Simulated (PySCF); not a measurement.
A GIAO shielding run with PySCF (density fitting, scalar relativity only through the core potential, gas phase) on SMILES C=[CH][Ag]<-[C-]#[O+], C₃H₃AgO:

```
$ OMP_NUM_THREADS=1 python probes_run.py task.json out

{"job": {"kind": "nmr", "xc": "PBE0", "basis": {"default": "pcSseg-1", "Ag": "def2-TZVP"}}, "charge": 0, "multiplicity": 1}
Ag    -0.229022    -0.331305     1.083474
C     -0.644268    -0.197644     3.076161
O     -0.878110    -0.118225     4.175736
C      0.188344    -0.471008    -0.924281
C      0.374230     0.561452    -1.762115
H      0.275491    -1.468961    -1.380969
H      0.315586     1.607626    -1.438566
H      0.597749     0.418066    -2.829441
```

Hardware: 1 thread of an Arm Neoverse V2, shared host. The job also computes population analyses, field gradients.

**Question.** How large is the calculation?

**Answer.** 48 electrons, 123 basis functions and 683 auxiliary functions.

**Question.** How long does it take?

**Answer.** 11 s of wall time, with 15 SCF cycles and 5 response iterations. Times on a shared host scatter by some tens of per cent.

**Question.** And these other runs on the same molecule and hardware: GIAO shielding at B3LYP/pcSseg-1 (def2-TZVP on Ag)?

**Answer.** B3LYP/pcSseg-1 (def2-TZVP on Ag): 123 functions, 8.4 s.
